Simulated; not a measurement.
Task: All-electron atom: the americium ion Am27+ in [Xe] 4f14. Calculated with a radial shooting solver on a logarithmic mesh with Libxc functionals: non-relativistic Kohn-Sham, TPSS, spin-polarised, spherical densities, point nucleus; meta-GGA in the generalised Kohn-Sham scheme; relativity is left out, which matters for an element this heavy. Some entries of the table are withheld. Estimate them.

orbital,occ.,eigenvalue (eV),r(max) (bohr)
1s,2,-108157.4,0.01057
2s,2,-19469.63,0.05710
2p,6,-18876.92,0.04419
3s,2,(1),0.1539
3p,6,-5187.923,(2)
3d,10,-4647.876,0.1122
4s,2,-1906.578,0.3331
4p,6,-1770.233,0.3294
4d,10,-1516.764,0.3160
4f,14,-1165.893,0.2653
5s,2,(3),(4)
5p,6,-828.2225,0.6662

Result: 
(1) 3s eigenvalue (eV): -5478.605
(2) 3p r(max) (bohr): 0.1441
(3) 5s eigenvalue (eV): -886.9988
(4) 5s r(max) (bohr): 0.6543

The calculation behind this took 0.22 s (wall time) on one thread (processor not recorded).
